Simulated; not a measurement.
Species: Se II. Configuration: [Ar] 3d9 4s2 4p4 (not the ground configuration).

Method: Dirac Kohn-Sham, LDA (Slater exchange, Perdew-Zunger correlation), spin-unpolarised, spherical densities, finite nucleus; open shells fill j = l - 1/2 first; Fermi nuclear charge, rms radius 4.14 fm; computed with a radial shooting solver on a logarithmic mesh with Libxc functionals.

Energy parts (hartree):
part                       energy
total                 -2424.57885
kinetic                2482.03567
electron-nucleus      -5832.65023
Hartree                1009.76656
exchange-correlation    -83.73085

Orbitals (lengths in bohr, moments of r in powers of bohr; r(max) is where P^2 peaks):
orbital,occ.,eigenvalue (hartree),r(max),<1/r>,<r>
1s1/2,2,-459.5264,0.02884,34.51,0.04414
2s1/2,2,-59.91854,0.1648,7.672,0.1960
2p1/2,2,-53.90185,0.1296,7.645,0.1686
2p3/2,4,-52.37091,0.1328,7.408,0.1724
3s1/2,2,-8.65696,0.5011,2.518,0.5705
3p1/2,2,-6.59575,0.4923,2.405,0.5765
3p3/2,4,-6.37427,0.5008,2.348,0.5867
3d3/2,4,-2.80656,0.4438,2.093,0.6066
3d5/2,5,-2.77172,0.4464,2.078,0.6104
4s1/2,2,-1.09252,1.436,0.8009,1.668
4p1/2,2,-0.65133,1.635,0.6708,1.970
4p3/2,2,-0.63167,1.664,0.6571,2.006
5s1/2,0,-0.20116,4.098,0.2783,4.652
4d3/2,0,-0.13809,2.982,0.3338,3.910
4d5/2,0,-0.13733,2.999,0.3320,3.929

The highest occupied level is 4p3/2 at -17.188 eV. The electron density at the nucleus is 3.958e+04 e/bohr^3. Summed over all electrons, <r^2> = 32.23 bohr^2, which gives a Langevin (diamagnetic) susceptibility term of -25.5 x 10^-6 cm^3/mol.

Run on one thread of a shared host, so times are rough (Intel(R) Xeon(R) Platinum 8488C): 0.1 s of CPU time, 0.11 s wall, 14 iterations on 2314 mesh points.
